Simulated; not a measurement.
## Nudged elastic band run: ClH6SiSn

Input file:

```yaml
crystal:
  periodic: [false, false, false]
  atoms:
    - { symbol: Sn, position_ang: [0.000382, 4.0e-06, -0.210845] }
    - { symbol: Cl, position_ang: [-0.00025, -3.2e-05, 2.194616] }
    - { symbol: H, position_ang: [1.653693, -1.0e-06, -0.702337] }
    - { symbol: H, position_ang: [-0.826086, 1.431702, -0.702997] }
    - { symbol: H, position_ang: [-0.826106, -1.431672, -0.703031] }
    - { symbol: Si, position_ang: [1.3e-05, -1.5e-05, 5.369248] }
    - { symbol: H, position_ang: [-0.773567, -1.204869, 5.833222] }
    - { symbol: H, position_ang: [1.430308, -0.067529, 5.833006] }
    - { symbol: H, position_ang: [-0.656587, 1.272413, 5.833117] }
magnetization:
  spin_polarized: true
  initial_magnetization: 1
basis:
  gaussian: { orbitals: def2-SVP }
hamiltonian:
  xc: pbe
  dispersion: d4
neb:
  order_check: false
  images: 7
  f_tol: 0.03
  max_iterations: 60
  spring: { min: 2.0, max: 10.0 }
  final_atoms:
    - { symbol: Sn, position_ang: [0.00064795, -2.42e-06, -0.42696122] }
    - { symbol: Cl, position_ang: [-0.00031449, 1.687e-05, 3.28819377] }
    - { symbol: H, position_ang: [1.63741657, -1.691e-05, -1.02656833] }
    - { symbol: H, position_ang: [-0.81784863, 1.41754174, -1.02625251] }
    - { symbol: H, position_ang: [-0.81787723, -1.41752726, -1.02625881] }
    - { symbol: Si, position_ang: [-9.71e-05, -9.0e-08, 5.37638378] }
    - { symbol: H, position_ang: [-0.76683186, -1.19425442, 5.8618956] }
    - { symbol: H, position_ang: [1.41760098, -0.06693711, 5.86166331] }
    - { symbol: H, position_ang: [-0.65089621, 1.2611806, 5.86190342] }
  initial_path:
    images:
      - { positions_ang: [[0.000382, 4.0e-06, -0.210845], [-0.00025, -3.2e-05, 2.194616], [1.653693, -1.0e-06, -0.702337], [-0.826086, 1.431702, -0.702997], [-0.826106, -1.431672, -0.703031], [1.3e-05, -1.5e-05, 5.369248], [-0.773567, -1.204869, 5.833222], [1.430308, -0.067529, 5.833006], [-0.656587, 1.272413, 5.833117]] }
      - { positions_ang: [[0.00028824, 3.27e-06, -0.15813378], [-0.00018759, -2.398e-05, 2.31096197], [1.65047189, -4.6e-07, -0.67160165], [-0.82443734, 1.42872684, -0.67209821], [-0.82445239, -1.42870366, -0.67212398], [7.99e-06, -1.147e-05, 5.29943597], [-0.76607737, -1.193177, 5.76926585], [1.4164039, -0.06687204, 5.76910541], [-0.65021733, 1.2600595, 5.7691874]] }
      - { positions_ang: [[0.00019448, 2.54e-06, -0.10542256], [-0.00012518, -1.597e-05, 2.42730794], [1.64725077, 9.0e-08, -0.6408663], [-0.82278867, 1.42575168, -0.64119941], [-0.82279878, -1.42573532, -0.64121695], [2.97e-06, -7.93e-06, 5.22962394], [-0.75858774, -1.181485, 5.7053097], [1.4024998, -0.06621508, 5.70520482], [-0.64384765, 1.247706, 5.70525781]] }
      - { positions_ang: [[0.00010071, 1.8e-06, -0.05271133], [-6.277e-05, -7.95e-06, 2.54365392], [1.64402966, 6.3e-07, -0.61013095], [-0.82114001, 1.42277652, -0.61030062], [-0.82114517, -1.42276698, -0.61030993], [-2.04e-06, -4.4e-06, 5.15981192], [-0.75109811, -1.169793, 5.64135355], [1.3885957, -0.06555811, 5.64130423], [-0.63747798, 1.2353525, 5.64132821]] }
      - { positions_ang: [[6.95e-06, 1.07e-06, -1.1e-07], [-3.7e-07, 6.0e-08, 2.65999989], [1.64080855, 1.17e-06, -0.5793956], [-0.81949135, 1.41980135, -0.57940183], [-0.81949156, -1.41979865, -0.57940291], [-7.05e-06, -8.6e-07, 5.08999989], [-0.74360848, -1.15810099, 5.5773974], [1.3746916, -0.06490115, 5.57740365], [-0.6311083, 1.222999, 5.57739862]] }
      - { positions_ang: [[0.0001672, 2.0e-07, -0.10674039], [-7.89e-05, 4.26e-06, 2.81704836], [1.63996055, -3.35e-06, -0.69118878], [-0.81908067, 1.41923645, -0.6911145], [-0.81908798, -1.4192308, -0.69111688], [-2.956e-05, -6.7e-07, 5.16159586], [-0.74941432, -1.16713935, 5.64852195], [1.38541895, -0.06541014, 5.64846856], [-0.63605528, 1.2325444, 5.64852482]] }
      - { positions_ang: [[0.00032745, -6.7e-07, -0.21348067], [-0.00015743, 8.47e-06, 2.97409683], [1.63911256, -7.87e-06, -0.80298197], [-0.81866999, 1.41867155, -0.80282717], [-0.81868439, -1.41866295, -0.80283086], [-5.207e-05, -4.8e-07, 5.23319183], [-0.75522017, -1.17617771, 5.7196465], [1.39614629, -0.06591913, 5.71953348], [-0.64100225, 1.2420898, 5.71965102]] }
      - { positions_ang: [[0.0004877, -1.55e-06, -0.32022094], [-0.00023596, 1.267e-05, 3.1311453], [1.63826457, -1.239e-05, -0.91477515], [-0.81825931, 1.41810664, -0.91453984], [-0.81828081, -1.41809511, -0.91454484], [-7.459e-05, -2.8e-07, 5.3047878], [-0.76102602, -1.18521606, 5.79077105], [1.40687364, -0.06642812, 5.79059839], [-0.64594923, 1.2516352, 5.79077722]] }
      - { positions_ang: [[0.00064795, -2.42e-06, -0.42696122], [-0.00031449, 1.687e-05, 3.28819377], [1.63741657, -1.691e-05, -1.02656833], [-0.81784863, 1.41754174, -1.02625251], [-0.81787723, -1.41752726, -1.02625881], [-9.71e-05, -9.0e-08, 5.37638378], [-0.76683186, -1.19425442, 5.8618956], [1.41760098, -0.06693711, 5.86166331], [-0.65089621, 1.2611806, 5.86190342]] }
```

Run as:

```bash
$ dft run input.yaml --threads 4 --pin off --max-ram 5120MiB --backend cpu --events-out ev --progress --plain --runs-dir out
```

Output, in part (warnings, iteration lines, the closing report on the highest movable image, with atoms numbered from 0):

```
NEB end point (image 0): max|allowed force component| = 1.263e-2 eV/Å (the criterion of neb.relax_end_points is 1.000e-2)
NEB end point (image 8): max|allowed force component| = 1.618e-2 eV/Å (the criterion of neb.relax_end_points is 1.000e-2)
NEB iter   1: max|band force component| = 1.678e0 eV/Å  barrier→ = 0.0403 eV  barrier← = 0.6241 eV  Δτ_max = 0.1299 Å  (239 SCF iters)
NEB iter   2: max|band force component| = 1.177e0 eV/Å  barrier→ = 0.0111 eV  barrier← = 0.5950 eV  Δτ_max = 0.0864 Å  (200 SCF iters)
NEB iter   3: max|band force component| = 3.504e-1 eV/Å  barrier→ = 0.0137 eV  barrier← = 0.5976 eV  CI = image 3  Δτ_max = 0.2000 Å  (200 SCF iters)
NEB iter   4: max|band force component| = 3.682e-1 eV/Å  barrier→ = 0.0074 eV  barrier← = 0.5912 eV  CI = image 2  Δτ_max = 0.0287 Å  (198 SCF iters)
NEB iter   5: max|band force component| = 1.468e-1 eV/Å  barrier→ = 0.0073 eV  barrier← = 0.5911 eV  CI = image 2  Δτ_max = 0.0072 Å  (189 SCF iters)
NEB iter   6: max|band force component| = 3.127e-2 eV/Å  barrier→ = 0.0073 eV  barrier← = 0.5911 eV  CI = image 2  Δτ_max = 0.0022 Å  (159 SCF iters)
NEB iter   7: max|band force component| = 1.054e-2 eV/Å  barrier→ = 0.0073 eV  barrier← = 0.5911 eV  CI = image 2  Δτ_max = 0.0000 Å  (329 SCF iters)
Total energy: -26311.83147886 eV, -966.9419720481 hartree
Atom 0 at     0.000392     0.000001    -0.069567 Å, force    -0.000007     0.000000     0.000088 eV/Å
Atom 1 at     0.000070    -0.000008     2.401011 Å, force     0.000002     0.000001    -0.000200 eV/Å
Atom 2 at     1.651585    -0.000019    -0.577653 Å, force    -0.000026    -0.000008     0.000042 eV/Å
Atom 3 at    -0.825099     1.429905    -0.578055 Å, force     0.000021    -0.000018     0.000044 eV/Å
Atom 4 at    -0.825137    -1.429877    -0.578069 Å, force     0.000009     0.000024     0.000046 eV/Å
Atom 5 at    -0.000017    -0.000005     5.190068 Å, force     0.000005     0.000001    -0.001242 eV/Å
Atom 6 at    -0.773325    -1.204442     5.652129 Å, force    -0.000138    -0.000229     0.000400 eV/Å
Atom 7 at     1.429740    -0.067496     5.652033 Å, force     0.000266    -0.000005     0.000413 eV/Å
Atom 8 at    -0.656410     1.271941     5.652102 Å, force    -0.000132     0.000234     0.000408 eV/Å
Dipole moment:     0.000059    -0.000001    -0.357988 e Å
```

It converged. The top lies less than 8 meV above the higher end, about what the thresholds resolve: that end is a shoulder or a very shallow well. Another band between the same ends (7 images) ends at a top of the same energy, where a vibrational analysis finds 1 clearly imaginary mode.

Final band (atoms are numbered from 1 in the order of the input):

```tsv
image	path coordinate (Å)	energy (eV)	Sn1–Cl2 (Å)	Cl2–Si6 (Å)
0	0.00	0.000	2.41	3.17
1	0.30	0.004	2.43	2.95
2	0.49	0.007	2.47	2.79
3	0.56	0.005	2.51	2.71
4	0.66	-0.009	2.57	2.60
5	1.02	-0.397	2.95	2.19
6	1.38	-0.541	3.24	2.10
7	1.75	-0.576	3.47	2.09
8	2.11	-0.584	3.72	2.09
```

Run time: 48 s on 4 threads of Intel(R) Xeon(R) Platinum 8488C (Sapphire Rapids), with other jobs on the host, peak memory 0.19 GiB.
